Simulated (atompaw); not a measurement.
Building the PAW (atompaw) potential for cadmium (Cd) (LDA (PW92), scalar-relativistic).

```json
{
  "Element": "Cd",
  "Generator": "atompaw 4.2.0.5",
  "Type": "PAW",
  "Functional": "LDA (PW92)",
  "Relativity": "scalar-relativistic",
  "Frozen core": "[Ar] 3d10 4s2",
  "Valence charge": "18",
  "Reference configuration": "4p6 4d10 5s1 5p0 (charge +1)",
  "Partial waves": "5s (bound): rc 1.95 bohr; 5s channel at 1 Ry: rc 1.95 bohr; 4p (bound): rc 1.40 bohr; 5p (bound, empty): rc 1.50 bohr; 4d (bound): rc 1.45 bohr; 4d channel at 1.1 Ry: rc 1.95 bohr",
  "Local potential": "bessel scheme, radius 1.50 bohr",
  "Core correction": "smooth core density matched at 1.50 bohr",
  "Augmentation charge": "besselshape compensation charge, radius 1.75 bohr; PAW radius 1.95 bohr; waves and projectors: custom polynom vanderbiltortho"
}
```

All-electron outer shells of the reference configuration (LDA (PW92), scalar-relativistic, ld1.x):

```
shell  level (eV)  outermost node (bohr)  outermost maximum (bohr)
   4s     -114.76                   0.43                      0.79
   4p      -75.92                   0.43                      0.84
   4d      -20.75                   0.42                      0.98
   5s      -13.45                   1.06                      2.23
   5p       -7.61                   1.19                      2.80
```

Question: Does the generator finish with these settings?

Answer: Yes, a potential is produced.

Question: Estimate the cutoffs (Ry, on a coarse ladder) from which the occupation-weighted sum of valence levels, in a spherical-Bessel basis at the reference potential, stays within 10 and 1 mRy of its value at 400 Ry.

Answer: 70 Ry and 120 Ry.

Question: What does a ghost test show?

Answer: Ghost state, extra bound levels that the all-electron valence spectrum of the same l lacks: s at -109.0 eV. A true bound ghost makes a file unfit for plane-wave use.

Question: Is the overlap operator S = 1 + Σ q|β⟩⟨β| positive definite (Bessel basis up to 400 Ry)?

Answer: Yes: its lowest eigenvalue is 0.33 (s channel).

Timing: the atompaw run behind this took 2.1 s of wall time on one thread (processor not recorded).
